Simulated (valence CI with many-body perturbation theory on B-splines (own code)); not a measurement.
**E1 line list for Mt XCVII**

Calculated by configuration interaction combined with many-body perturbation theory (CI+MBPT): three valence electrons over a frozen Dirac-Fock core [Ne], a basis of 11 s, 11 p, 9 d, 7 f, 5 g, 2 h, 1 i functions for each j, with the one-electron correlation potential Σ1, the two-electron term Σ2, the three-electron term Σ3, Breit, model QED; selected CI, second order for the rest (own B-spline code, finite nucleus).

No measured spectrum was set against this ion. As an estimate, large intervals hold to a few tenths of a per cent, small ones and those within an open d or f shell to about a per cent.

Lines 51 to 100 of 244 in falling wavelength, among levels below 511.04 Ry, chosen from the strongest by gf and those to the six lowest levels. Wavelengths and rates use the calculated energies. Electric multipoles are in the length gauge, E1 and E2 with the static RPA response of the core. Weak lines are less certain than strong ones. Lines between different terms over intervals too small for the method are left out, as are lines whose strength nearly cancels. The highest levels of a list are the least certain.

Levels are named by their leading jj configuration (3d3/2^4 stands for four electrons in 3d with j = 3/2), which in mixed levels can hold well under half, so a name can repeat and another be missing. Letters in brackets count levels of one name in rising energy.

| λ vac (Å) | Upper | Lower | A (s⁻¹) | S (a.u.) with core polarisation | S without |
| --- | --- | --- | --- | --- | --- |
| 15.13 | (3s 3d3/2 3d5/2) J=7/2 [b] | (3s 3p3/2 3d3/2) J=5/2 [c] | 2.19e+12 | 2.99e-02 | 3.01e-02 |
| 15.12 | (3s 3d3/2 3d5/2) J=5/2 [b] | (3s 3p3/2 3d3/2) J=5/2 [c] | 8.38e+11 | 8.58e-03 | 8.64e-03 |
| 14.98 | (3s 3p1/2 3d5/2) J=3/2 | (3s 3p1/2 3p3/2) J=1/2 | 1.88e+12 | 1.25e-02 | 1.26e-02 |
| 14.95 | (3s 3p1/2 3d5/2) J=5/2 [a] | (3s 3p1/2 3p3/2) J=5/2 | 7.25e+10 | 7.17e-04 | 7.23e-04 |
| 14.90 | (3s 3d3/2 3d5/2) J=1/2 | (3s 3p3/2 3d3/2) J=1/2 [b] | 2.14e+12 | 7.01e-03 | 7.06e-03 |
| 14.88 | (3p1/2 3p3/2 3d5/2) J=3/2 [a] | (3p1/2 3p3/2^2) J=3/2 | 1.05e+12 | 6.83e-03 | 6.89e-03 |
| 14.81 | (3s 3d3/2 3d5/2) J=5/2 [b] | (3s 3p3/2 3d3/2) J=3/2 [b] | 1.31e+12 | 1.26e-02 | 1.27e-02 |
| 14.78 | (3p1/2 3p3/2 3d5/2) J=5/2 [b] | (3s 3p3/2 3d3/2) J=3/2 [a] | 4.21e+11 | 4.02e-03 | 4.05e-03 |
| 14.75 | (3p1/2 3p3/2 3d5/2) J=1/2 | (3p1/2 3p3/2^2) J=1/2 | 2.02e+12 | 6.40e-03 | 6.45e-03 |
| 14.75 | (3s 3p3/2 3d5/2) J=1/2 | (3s 3p3/2^2) J=1/2 | 2.67e+12 | 8.47e-03 | 8.54e-03 |
| 14.66 | (3s 3p3/2 3d5/2) J=5/2 [a] | (3s 3p3/2^2) J=5/2 | 1.89e+12 | 1.77e-02 | 1.78e-02 |
| 14.63 | (3s 3d3/2 3d5/2) J=7/2 [a] | (3s 3p3/2 3d3/2) J=5/2 [b] | 2.84e+12 | 3.52e-02 | 3.54e-02 |
| 14.58 | (3s 3p3/2 3d5/2) J=5/2 [b] | (3s 3p3/2^2) J=3/2 | 4.09e+12 | 3.76e-02 | 3.79e-02 |
| 14.57 | (3s 3d3/2 3d5/2) J=5/2 [a] | (3s 3p3/2 3d3/2) J=3/2 [a] | 2.19e+12 | 2.01e-02 | 2.02e-02 |
| 14.57 | (3p1/2 3p3/2 3d5/2) J=3/2 [b] | (3p1/2 3p3/2^2) J=1/2 | 1.69e+12 | 1.03e-02 | 1.04e-02 |
| 14.56 | (3s 3d3/2 3d5/2) J=3/2 [b] | (3s 3p3/2 3d3/2) J=3/2 [b] | 1.11e+12 | 6.79e-03 | 6.85e-03 |
| 14.56 | (3s 3p1/2 3d5/2) J=5/2 [b] | (3s 3p1/2 3p3/2) J=3/2 [b] | 1.43e+12 | 1.31e-02 | 1.32e-02 |
| 14.51 | (3p1/2 3p3/2 3d5/2) J=5/2 [a] | (3s 3p3/2 3d3/2) J=5/2 [a] | 1.27e+12 | 1.15e-02 | 1.16e-02 |
| 14.50 | (3s^2 3d5/2) J=5/2 | (3s^2 3p3/2) J=3/2 | 2.64e+12 | 2.39e-02 | 2.41e-02 |
| 14.49 | (3s 3p1/2 3d5/2) J=3/2 | (3s 3p1/2 3p3/2) J=3/2 [b] | 4.39e+11 | 2.64e-03 | 2.66e-03 |
| 14.48 | (3s 3p1/2 3d5/2) J=7/2 | (3s 3p1/2 3p3/2) J=5/2 | 2.24e+12 | 2.69e-02 | 2.71e-02 |
| 14.46 | (3s 3p3/2 3d5/2) J=7/2 [a] | (3s 3p3/2^2) J=5/2 | 3.07e+12 | 3.66e-02 | 3.69e-02 |
| 14.43 | (3s 3p3/2 3d5/2) J=3/2 [b] | (3s 3p3/2^2) J=1/2 | 2.06e+12 | 1.22e-02 | 1.23e-02 |
| 14.43 | (3p1/2^2 3d5/2) J=5/2 | (3p1/2^2 3p3/2) J=3/2 | 1.52e+12 | 1.35e-02 | 1.36e-02 |
| 14.43 | (3p1/2 3p3/2 3d5/2) J=5/2 [b] | (3p1/2 3p3/2^2) J=3/2 | 3.02e+12 | 2.68e-02 | 2.71e-02 |
| 14.40 | (3s 3p1/2 3d5/2) J=5/2 [a] | (3s 3p1/2 3p3/2) J=3/2 [a] | 2.45e+12 | 2.17e-02 | 2.19e-02 |
| 14.38 | (3s 3d3/2 3d5/2) J=3/2 [a] | (3s 3p3/2 3d3/2) J=3/2 [a] | 5.20e+11 | 3.05e-03 | 3.08e-03 |
| 14.33 | (3p1/2 3p3/2 3d5/2) J=7/2 [b] | (3s 3p3/2 3d3/2) J=5/2 [a] | 2.66e+12 | 3.09e-02 | 3.12e-02 |
| 14.31 | (3s 3d3/2 3d5/2) J=3/2 [a] | (3s 3p3/2 3d3/2) J=1/2 [a] | 1.75e+12 | 1.01e-02 | 1.02e-02 |
| 14.19 | (3s 3p1/2 3d5/2) J=5/2 [b] | (3s 3p1/2 3p3/2) J=5/2 | 4.59e+11 | 3.88e-03 | 3.91e-03 |
| 14.12 | (3s 3p1/2 3d5/2) J=3/2 | (3s 3p1/2 3p3/2) J=5/2 | 5.31e+10 | 2.95e-04 | 2.98e-04 |
| 14.11 | (3s 3d3/2 3d5/2) J=9/2 | (3s 3p3/2 3d3/2) J=7/2 | 2.32e+12 | 3.21e-02 | 3.24e-02 |
| 14.06 | (3s 3d3/2 3d5/2) J=5/2 [b] | (3s 3p3/2 3d3/2) J=5/2 [b] | 3.21e+11 | 2.65e-03 | 2.67e-03 |
| 13.92 | (3s 3d3/2 3d5/2) J=7/2 [b] | (3s 3p3/2 3d3/2) J=7/2 | 3.96e+11 | 4.22e-03 | 4.26e-03 |
| 13.90 | (3s 3p3/2 3d5/2) J=7/2 [b] | (3s 3p3/2^2) J=5/2 | 1.18e+12 | 1.25e-02 | 1.26e-02 |
| 13.70 | (3s 3p1/2 3d5/2) J=5/2 [b] | (3s 3p1/2 3p3/2) J=3/2 [a] | 4.09e+09 | 3.11e-05 | 3.14e-05 |
| 13.64 | (3s 3p1/2 3d5/2) J=3/2 | (3s 3p1/2 3p3/2) J=3/2 [a] | 1.88e+11 | 9.40e-04 | 9.48e-04 |
| 12.54 | (3p1/2^2 3d3/2) J=3/2 | (3s^2 3p3/2) J=3/2 | 2.05e+08 | 7.97e-07 | 8.06e-07 |
| 5.452 | (3s^2 3p3/2) J=3/2 | (3s 3p1/2^2) J=1/2 | 6.21e+10 | 1.99e-05 | 2.01e-05 |
| 4.339 | (3p1/2 3p3/2 3d3/2) J=3/2 [a] | (3s 3p1/2 3d3/2) J=1/2 | 5.94e+12 | 9.58e-04 | 9.69e-04 |
| 4.339 | (3s 3p1/2 3p3/2) J=3/2 [a] | (3s^2 3p1/2) J=1/2 | 9.31e+11 | 1.50e-04 | 1.51e-04 |
| 4.336 | (3s 3p3/2 3d3/2) J=5/2 [b] | (3s^2 3d3/2) J=3/2 | 1.01e+13 | 2.43e-03 | 2.45e-03 |
| 4.325 | (3p1/2 3p3/2 3d5/2) J=7/2 [a] | (3s 3p1/2 3d5/2) J=5/2 [b] | 5.29e+12 | 1.69e-03 | 1.71e-03 |
| 4.325 | (3s 3p3/2 3d5/2) J=5/2 [a] | (3s^2 3d5/2) J=5/2 | 1.77e+13 | 4.23e-03 | 4.27e-03 |
| 4.312 | (3p1/2 3p3/2^2) J=3/2 | (3s 3p1/2 3p3/2) J=1/2 | 4.20e+13 | 6.65e-03 | 6.72e-03 |
| 4.311 | (3s 3p3/2^2) J=5/2 | (3s^2 3p3/2) J=3/2 | 3.43e+13 | 8.14e-03 | 8.23e-03 |
| 4.306 | (3s 3p1/2 3d3/2) J=3/2 [a] | (3s 3p1/2^2) J=1/2 | 1.09e+11 | 1.72e-05 | 1.73e-05 |
| 4.304 | (3p1/2 3p3/2 3d5/2) J=3/2 [a] | (3s 3p1/2 3d5/2) J=3/2 | 3.59e+13 | 5.66e-03 | 5.71e-03 |
| 4.303 | (3p1/2 3p3/2 3d3/2) J=5/2 [b] | (3s 3p1/2 3d3/2) J=3/2 [b] | 4.72e+13 | 1.11e-02 | 1.13e-02 |
| 4.299 | (3s 3p3/2 3d3/2) J=5/2 [a] | (3s 3p1/2 3p3/2) J=3/2 [b] | 1.94e+13 | 4.56e-03 | 4.60e-03 |

Cost: the calculation behind this needed 1.7 min of wall time on one thread of Arm Neoverse V1. The host was shared with other jobs, which can slow a run.
